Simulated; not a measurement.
Input (CCSD(T)/STO-3G):

Input:
```yaml
crystal:
  periodic: [false, false, false]
  atoms:
    - {symbol: C, position_ang: [-2.15895584, -0.87514283, -0.71177844]}
    - {symbol: C, position_ang: [-1.25781204, 0.27849066, -0.24842737]}
    - {symbol: C, position_ang: [-1.99097586, 1.18675776, 0.74914281]}
    - {symbol: C, position_ang: [0.01220094, -0.21762245, 0.30574294]}
    - {symbol: C, position_ang: [1.30688863, -0.18022635, 0.10409712]}
    - {symbol: C, position_ang: [2.28289839, -0.89698770, 1.00348889]}
    - {symbol: C, position_ang: [1.93096106, 0.58398477, -1.04624485]}
    - {symbol: H, position_ang: [-1.65092552, -1.49724016, -1.44922976]}
    - {symbol: H, position_ang: [-3.07690541, -0.48769625, -1.15854329]}
    - {symbol: H, position_ang: [-2.43192056, -1.50873890, 0.13427664]}
    - {symbol: H, position_ang: [-1.01337472, 0.88675037, -1.13501289]}
    - {symbol: H, position_ang: [-2.90850592, 1.57935373, 0.30602647]}
    - {symbol: H, position_ang: [-1.36379643, 2.02717785, 1.04793097]}
    - {symbol: H, position_ang: [-2.25785172, 0.62790055, 1.64815272]}
    - {symbol: H, position_ang: [2.87291654, -1.62068094, 0.43251856]}
    - {symbol: H, position_ang: [1.77067507, -1.42416104, 1.80642217]}
    - {symbol: H, position_ang: [2.98957725, -0.18870799, 1.44711632]}
    - {symbol: H, position_ang: [2.62514828, 1.34045880, -0.66842636]}
    - {symbol: H, position_ang: [1.18530320, 1.08230264, -1.66381840]}
    - {symbol: H, position_ang: [2.50842829, -0.09224188, -1.68353974]}
basis:
  gaussian:
    orbitals: STO-3G
magnetization: {spin_polarized: true, initial_magnetization: 1}
correlation: {method: ccsd_t, electrons: outside_noble_gas}
```

Output:

```
Functional definition: HF
integrals: 0.03 GiB planned
678 factors; integrals over basis functions are off by at most 4.3e-5 eV
0.14 GiB of device memory are held for the factors and their scratch space
mean field: 0.20 GiB planned
mean field evaluation 1: about -7326.5130 eV, gradient 1.4e1 eV
mean field evaluation 2: about -7326.9394 eV, gradient 1.4e1 eV
mean field evaluation 4: about -7328.9681 eV, gradient 2.1e0 eV
mean field evaluation 8: about -7329.1486 eV, gradient 1.1e0 eV
mean field evaluation 16: about -7329.3290 eV, gradient 3.4e-4 eV
mean field evaluation 32: about -7329.3282 eV, gradient 1.2e-1 eV
mean field evaluation 64: about -7315.9731 eV, gradient 7.5e-4 eV
mean field -7329.32904868 eV, -269.3478745413 hartree, gradient 2.4e-6 eV, S^2 1.095190; 1 other end points of the search recorded, 0 dependent functions left out
7 core orbitals not correlated
reference -7329.32904868 eV, -269.3478745413 hartree; 21, 20 occupied and 20, 21 virtual orbitals, 678 factors
second order -9.12519752 eV of doubles, -0.00000000 eV of singles
coupled cluster: 0.27 GiB planned
cycle   1  -11.10984669 eV  change    -2.0e0 eV  update   1.1e-1
cycle   2  -12.22714199 eV  change    -1.1e0 eV  update   6.2e-2
cycle   3  -12.47227719 eV  change   -2.5e-1 eV  update   3.5e-2
cycle   4  -12.54227109 eV  change   -7.0e-2 eV  update   1.8e-2
cycle   5  -12.55120863 eV  change   -8.9e-3 eV  update   7.4e-3
cycle   6  -12.55216617 eV  change   -9.6e-4 eV  update   3.8e-3
cycle   7  -12.55788571 eV  change   -5.7e-3 eV  update   2.1e-3
cycle   8  -12.56114583 eV  change   -3.3e-3 eV  update   9.4e-4
cycle   9  -12.56116017 eV  change   -1.4e-5 eV  update   2.8e-4
cycle  10  -12.56133515 eV  change   -1.7e-4 eV  update   1.0e-4
cycle  11  -12.56139108 eV  change   -5.6e-5 eV  update   3.8e-5
cycle  12  -12.56138425 eV  change    6.8e-6 eV  update   1.2e-5
coupled cluster: 0.27 GiB planned
perturbative correction -0.10943263 eV, -0.0040215751 hartree
Total energy: -7341.99986556 eV, -269.8135184730 hartree
```

It need not be the lowest isomer of its formula.

The determinant is spin-contaminated: <S^2> is 1.10 against 0.75 for a pure state.
